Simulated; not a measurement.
The hassium ion Hs3+, configuration [Rn] 5f14 6d4 7s1 (the NIST ground configuration). Calculated with a radial shooting solver on a logarithmic mesh with Libxc functionals: scalar-relativistic Kohn-Sham, LDA (Slater exchange, Perdew-Wang correlation), spin-unpolarised, spherical densities, finite nucleus; Fermi nuclear charge, rms radius 5.97 fm (estimated from 0.836 A^(1/3) + 0.57 fm).

Radial electron density D(r) = 4 pi r^2 rho(r):

```
   r/bohr * D(r) (the largest magnitude, 223, reaches the edge; | marks zero)
 0.001591 |                    *
 0.002157 |                          *
 0.002923 |                                *
 0.003993 |                                     *
 0.005412 |                                        *
 0.007334 |                                       *
  0.01002 |                                    *
  0.01358 |                                  *
  0.01855 |                                       *
  0.02514 |                                                 *
  0.03407 |                                                      *
  0.04655 |                                               *
  0.06309 |                                           *
   0.0855 |                                                    *
   0.1168 |                                                *
   0.1583 |                                    *
   0.2163 |                                         *
   0.2931 |                               *
   0.3972 |                *
   0.5427 |                *
   0.7355 |           *
    1.005 |     *
    1.362 |  *
    1.846 |*
    2.521 *
    3.417 *
    4.631 *
    6.327 *
```

D(r) has 5 maxima, at r = 0.00586, 0.0330, 0.0956, 0.225, 0.521 bohr, and minima at 0.0132, 0.0587, 0.163, 0.437 bohr, inside which lie 1.79, 10.59, 30.28, 62.92 electrons.

The run behind this took 0.2 s of wall time on one thread (processor not recorded).
